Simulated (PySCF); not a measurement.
Species: C5H4BF2N.
Bonds: F1–B2, B2–F3, B2–C4, C4–C5 (aromatic), C5–C6 (aromatic), C6–C7 (aromatic), C7–C8 (aromatic), C8–N9 (aromatic), C4–N9 (aromatic). Hydrogens: H10 on C5; H11 on C6; H12 on C7; H13 on C8.

Method: PBE0-D3(BJ)/def2-SVP geometry optimisation, gas phase in PySCF 2.14.0; density fitting, grid level 2; the optimiser is geomeTRIC in internal coordinates, started from a GFN2-xTB structure.

Step 0: E = -12830.1542 eV
```
atom  x, y, z in Å  |  force x, y, z in eV/Å
F1      2.9057   -1.2131   -0.9650   -0.258  -0.349   0.025
B2      2.2499   -0.1295   -0.6215    0.293  -0.037  -0.093
F3      2.9642    0.9803   -0.6930   -0.200   0.356   0.099
C4      0.7528   -0.1088   -0.1617    0.031   0.175   0.020
C5      0.1266    1.0945    0.1864    0.203  -0.240  -0.095
C6     -1.1991    1.0811    0.5880    0.006  -0.058  -0.005
C7     -1.8657   -0.1314    0.6342    0.166   0.075  -0.041
C8     -1.1659   -1.2778    0.2732   -0.038   0.008   0.014
N9      0.0922   -1.2721   -0.1105    0.595  -0.299  -0.220
H10     0.6846    2.0169    0.1373    0.236   0.444  -0.015
H11    -1.7003    1.9991    0.8596   -0.216   0.385   0.117
H12    -2.8984   -0.1907    0.9407   -0.474  -0.044   0.141
H13    -1.6401   -2.2504    0.2936   -0.346  -0.415   0.051
```

Step 1: E = -12830.1615 eV
```
atom  x, y, z in Å  |  force x, y, z in eV/Å
F1      2.8066   -1.2372   -1.0598    0.092   0.090   0.097
B2      2.2468   -0.1281   -0.6328   -0.170  -0.012  -0.122
F3      2.9018    1.0085   -0.8084    0.095  -0.060   0.086
C4      0.7946   -0.1101   -0.0499    0.079  -0.027  -0.027
C5      0.1635    1.0978    0.2729   -0.008   0.063  -0.016
C6     -1.1934    1.0881    0.5871   -0.005   0.054   0.018
C7     -1.8612   -0.1306    0.5852   -0.113  -0.029   0.026
C8     -1.1355   -1.2932    0.3069   -0.006  -0.015   0.002
N9      0.1526   -1.2900   -0.0020   -0.072  -0.020  -0.110
H10     0.7294    2.0331    0.2525   -0.018  -0.036  -0.050
H11    -1.7257    2.0178    0.8083    0.030  -0.033   0.019
H12    -2.9348   -0.1891    0.7857    0.057   0.002   0.043
H13    -1.6382   -2.2687    0.3154    0.038   0.023   0.035
```

Step 2: E = -12830.1843 eV
```
atom  x, y, z in Å  |  force x, y, z in eV/Å
F1      2.8530   -1.2268   -1.0191   -0.055  -0.073   0.001
B2      2.2474   -0.1258   -0.6395    0.129  -0.037   0.114
F3      2.9432    0.9956   -0.7370   -0.066   0.093   0.035
C4      0.7774   -0.1095   -0.1041   -0.039   0.017  -0.184
C5      0.1478    1.0976    0.2272    0.017   0.022   0.040
C6     -1.1986    1.0871    0.5848   -0.018   0.017   0.022
C7     -1.8675   -0.1317    0.6094    0.084   0.011  -0.030
C8     -1.1479   -1.2883    0.2897   -0.037  -0.074   0.021
N9      0.1291   -1.2868   -0.0632   -0.022   0.023  -0.001
H10     0.7145    2.0310    0.1979   -0.010   0.006  -0.038
H11    -1.7188    2.0154    0.8336    0.005   0.005   0.002
H12    -2.9283   -0.1940    0.8632    0.017  -0.005   0.030
H13    -1.6445   -2.2654    0.3182   -0.004  -0.005  -0.012
```

**Question.** Estimate the geometry and energy of step 3. (The exact step hangs on the optimiser's Hessian estimate; all steps are aligned on step 2, rigid shifts and turns removed.)

**Answer.** E = -12830.1887 eV, largest force 0.257 eV/Å
```
atom  x, y, z in Å  |  force x, y, z in eV/Å
F1      2.8688   -1.2320   -0.9577    0.071   0.080  -0.041
B2      2.2504   -0.1241   -0.6214   -0.059  -0.066   0.115
F3      2.9412    1.0053   -0.6332    0.063  -0.073  -0.071
C4      0.7520   -0.1081   -0.1791   -0.082   0.021  -0.121
C5      0.1352    1.1032    0.1629   -0.013  -0.031   0.095
C6     -1.1932    1.0920    0.5809    0.069  -0.134  -0.037
C7     -1.8468   -0.1346    0.6360   -0.179  -0.008   0.032
C8     -1.1606   -1.2962    0.2640    0.123   0.225  -0.011
N9      0.1005   -1.2849   -0.1419    0.099  -0.036   0.078
H10     0.7041    2.0338    0.1155    0.008   0.014  -0.018
H11    -1.7014    2.0162    0.8650   -0.029   0.000  -0.008
H12    -2.8862   -0.2001    0.9623   -0.051   0.000   0.024
H13    -1.6574   -2.2722    0.3077   -0.020   0.008  -0.036
```

The energy changes by -0.0044 eV. The first-order estimate −F·Δx gives -0.0282 eV and the mean of the old and new forces, exact on a quadratic surface, -0.0057 eV. The step makes an angle of 69° with the force vector and moves no atom by more than 0.108 Å.

What follows is the cost of the whole optimisation. Hardware: Arm Neoverse V1, one thread, on a shared host. Cost: 1.7 min, 0.78 GiB resident at most.
